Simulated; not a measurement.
Harmonic frequencies (cm⁻¹) at PBE0-D4/def2-TZVP from the program: 193, 220, 230, 480, 572, 625, 697, 753, 777, 833, 993, 1330, 2253, 2690, 2703.

Each molecule was computed in one conformer, which needn't be the lowest.

Problem. Which molecule is it?
A. `S[SiH]1BO1`
B. `B1O[SiH2]S1`
C. `NC1(F)C=C1`
D. `[AlH2][Se][SiH3]`

Solution. A.

Wall times of runs on species here: PBE0-D4/def2-TZVP vibrational analysis (4 runs), 46 s to 2.5 min each. They ran on 2 threads of various Arm Neoverse and Intel Xeon processors. Shared hosts; development build.
